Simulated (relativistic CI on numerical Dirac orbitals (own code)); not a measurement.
**Cubic crystal-field splitting of Th3+ by operator equivalents**

Problem. Th3+ (5f) sits in a cubic field with the Wybourne parameters B⁴₀ = 5530 and B⁶₀ = 570 cm⁻¹. Find the levels of its ground J multiplet, neglecting the mixing with the other J.

Working.
1. One f electron has the ground level ²F5/2 with g_J = 6/7 and the Stevens factor β = 2/315. Rank 6 cannot act within J = 5/2.
2. Stevens form: B₄ = β B⁴₀/8 = 4.3889 cm⁻¹, in H = B₄(O₄⁰ + 5O₄⁴).
3. The eigenvalues of O₄⁰ + 5O₄⁴ for J = 5/2 are −240 (Γ7 doublet) and +120 (Γ8 quartet): E(Γ7) = -1053.3, E(Γ8) = 526.7 cm⁻¹.
4. Order and energies above the lowest: Γ7 0.0, Γ8 1580.0 cm⁻¹. A Γ7 ground doublet has the isotropic |g| = 1.429.

Check. Diagonalising spin-orbit coupling (free-ion gap 3835 cm⁻¹, from a Dirac-Coulomb-Breit calculation) and field together in all 14 states gives Γ7 0.0, Γ8 1471.0 cm⁻¹, with |g| = 1.134. The other multiplet starts at 3839 cm⁻¹; the differences from the hand values come from J mixing and grow with the ratio of the field to that gap.
